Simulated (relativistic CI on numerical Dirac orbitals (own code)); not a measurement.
**Calculated levels, Bh⁹⁺**

Method of calculation: Dirac-Coulomb-Breit CI, KLI orbitals optimised for each configuration, QED by a radiative potential, unscaled Slater integrals (own radial code, finite nucleus).

Configurations in the expansion (outside the closed core [Kr] 4d10 4f14 5s2): 5p⁶5d¹⁰5f¹²6s²6p⁶, 5p⁶5d¹⁰5f¹⁴6s²6p⁴, 5p⁶5d¹⁰5f¹³6s²6p⁵, 5p⁶5d¹⁰5f¹²6s²6p⁵6d, 5p⁶5d¹⁰5f¹³6s²6p⁴6d, 5p⁶5d¹⁰5f¹⁴6s6p⁵, 5p⁶5d¹⁰5f¹⁰6s²6p⁶6d², 5p⁶5d¹⁰5f¹⁴6p⁶, 5p⁶5d¹⁰5f¹³6s²6p⁴7s, 5p⁶5d¹⁰5f¹¹6s²6p⁶6d, 5p⁶5d¹⁰5f¹³6s6p⁶, 5p⁶5d¹⁰5f¹³6s²6p⁴7p, 5p⁶5d¹⁰5f¹²6s6p⁶6d, 5p⁶5d¹⁰5f¹¹6s²6p⁶7s, 5p⁶5d¹⁰5f¹²6s²6p⁵7s, 5p⁶5d¹⁰5f¹¹6s²6p⁶5g, 5p⁶5d¹⁰5f¹³6s²6p⁴6f, 5p⁶5d¹⁰5f¹²6s²6p⁵6g, 5p⁶5d¹⁰5f¹³6s²6p⁴5g, 5p⁶5d¹⁰5f¹²6s6p⁶6f, 5p⁶5d¹⁰5f¹³6s²6p⁴6g, 5p⁶5d⁹5f¹³6s²6p⁶, 5p⁶5d¹⁰5f¹³6s6p⁵7p, 5p⁶5d¹⁰5f¹¹6s²6p⁶7d, 5p⁶5d¹⁰5f¹¹6s²6p⁶8s, 5p⁶5d¹⁰5f¹²6s²6p⁵8s, 5p⁶5d¹⁰5f¹³6p⁶6d, 5p⁶5d⁹5f¹⁴6s²6p⁵, 5p⁶5d¹⁰5f¹³6p⁶7s, 5p⁵5d¹⁰5f¹⁴6s6p⁶, 5p⁵5d⁹5f¹⁴6s²6p⁶. Levels of other configurations are missing.

| No. | Configuration | Term | J | E (cm⁻¹) | % | Landé g | Lifetime (s) |
| --- | --- | --- | --- | --- | --- | --- | --- |
| 41 | 5p⁶5d¹⁰5f¹³6s²6p⁴6d | ³D° | 1 | 367979 | 27 | 1.233 | 3.95e-09 |
| 42 | 5p⁶5d¹⁰5f¹³6s²6p⁴6d | ³F° | 3 | 368620 | 21 | 1.190 | 5.56e-10 |
| 43 | 5p⁶5d¹⁰5f¹³6s²6p⁴6d | ³F° | 2 | 368688 | 37 | 0.922 | 6.37e-09 |
| 44 | 5p⁶5d¹⁰5f¹³6s²6p⁴6d | ⁵G° | 6 | 369378 | 34 | 1.195 | 1.41e-08 |
| 45 | 5p⁶5d¹⁰5f¹³6s²6p⁴6d | ³D° | 1 | 371706 | 35 | 1.014 | 1.04e-08 |
| 46 | 5p⁶5d¹⁰5f¹³6s²6p⁴6d | ³G° | 5 | 371892 | 27 | 1.159 | 2.12e-08 |
| 47 | 5p⁶5d¹⁰5f¹³6s²6p⁴6d | ³G° | 4 | 375065 | 27 | 1.101 | 1.34e-08 |
| 48 | 5p⁶5d¹⁰5f¹³6s²6p⁴6d | ³D° | 2 | 375067 | 22 | 1.157 | 3.59e-09 |
| 49 | 5p⁶5d¹⁰5f¹³6s²6p⁴6d | ³F° | 3 | 376087 | 26 | 1.099 | 3.97e-09 |
| 50 | 5p⁶5d¹⁰5f¹³6s²6p⁴6d | ³I° | 7 | 379852 | 58 | 1.178 | 7.44e-07 |
| 51 | 5p⁶5d¹⁰5f¹³6s²6p⁴6d | ⁵I° | 8 | 381268 | 69 | 1.212 |  |
| 52 | 5p⁶5d¹⁰5f¹³6s²6p⁴6d | ³P° | 2 | 381928 | 44 | 1.287 | 1.08e-08 |
| 53 | 5p⁶5d¹⁰5f¹³6s²6p⁴6d | ³G° | 3 | 386772 | 31 | 0.921 | 1.03e-09 |
| 54 | 5p⁶5d¹⁰5f¹³6s²6p⁴6d | ³P° | 1 | 386890 | 40 | 1.323 | 1.31e-09 |
| 55 | 5p⁶5d¹⁰5f¹³6s²6p⁴6d | ³H° | 6 | 387161 | 41 | 1.167 | 1.84e-08 |
| 56 | 5p⁶5d¹⁰5f¹³6s²6p⁴6d | ³F° | 4 | 387308 | 36 | 1.154 | 1.78e-09 |
| 57 | 5p⁶5d¹⁰5f¹³6s²6p⁴6d | ³F° | 3 | 387487 | 20 | 1.104 | 1.60e-09 |
| 58 | 5p⁶5d¹⁰5f¹³6s²6p⁴6d | ³G° | 5 | 388297 | 26 | 1.140 | 7.01e-09 |
| 59 | 5p⁶5d¹⁰5f¹³6s²6p⁴6d | ³F° | 2 | 389678 | 17 | 1.229 | 1.09e-09 |
| 60 | 5p⁶5d¹⁰5f¹³6s²6p⁴6d | ³P° | 0 | 390438 | 52 |  | 4.54e-08 |
| 61 | 5p⁶5d¹⁰5f¹³6s²6p⁴6d | ⁵H° | 7 | 391011 | 54 | 1.217 | 2.12e-08 |
| 62 | 5p⁶5d¹⁰5f¹³6s²6p⁴6d | ³D° | 1 | 391207 | 27 | 1.335 | 1.20e-09 |
| 63 | 5p⁶5d¹⁰5f¹³6s²6p⁴6d | ³D° | 2 | 391439 | 32 | 1.224 | 1.82e-09 |
| 64 | 5p⁶5d¹⁰5f¹³6s²6p⁴6d | ³H° | 6 | 392477 | 43 | 1.220 | 3.64e-09 |
| 65 | 5p⁶5d¹⁰5f¹³6s²6p⁴6d | ³F° | 4 | 392590 | 21 | 1.092 | 3.24e-10 |
| 66 | 5p⁶5d¹⁰5f¹³6s²6p⁴6d | ⁵G° | 2 | 392972 | 36 | 0.750 | 8.48e-10 |
| 67 | 5p⁶5d¹⁰5f¹³6s²6p⁴6d | ³H° | 5 | 393030 | 25 | 1.091 | 4.36e-09 |
| 68 | 5p⁶5d¹⁰5f¹³6s²6p⁴6d | ³F° | 3 | 394084 | 25 | 1.166 | 1.13e-10 |
| 69 | 5p⁶5d¹⁰5f¹³6s²6p⁴6d | ³F° | 4 | 395000 | 20 | 1.073 | 2.94e-10 |
| 70 | 5p⁶5d¹⁰5f¹³6s²6p⁴6d | ³D° | 3 | 395303 | 34 | 1.185 | 3.08e-10 |

Energies count from the lowest computed level; ° marks odd parity; lifetimes are radiative, by E1, M1, E2, M2 decay to levels of this space only.

The mean weight of the leading LS term, summed over parents, in these 30 levels is 34 %, and that of the leading jj configuration (from the same eigenvectors) 74 %, so jj coupling describes them better and the LS labels are nominal.

At this charge transitions that keep the count of f electrons are usually good to a few per cent. Terms inside the open d or f shell come out 10 to 20 % too wide with unscaled integrals. Levels and lines within the n = 5 or 6 shells can be off by up to 10 % or somewhat more, and those that change n by about 2 %, since core polarisation is missing. Levels that differ in their count of f electrons can be misplaced by several ten thousand cm⁻¹, since the correlation energy of f electrons is missing or only estimated; rates across such gaps can be off by orders of magnitude. The computed lowest level isn't the tabulated ground level, which NIST ASD gives as 5f12 3H6; for such ions that label comes from theory and may be the wrong one.

LS names give the leading component of a level, which can be under half, so a name can repeat, a term be missing and a line seem to break the LS rules.

Timing: the calculation behind this needed 30 s on one thread (processor not recorded).
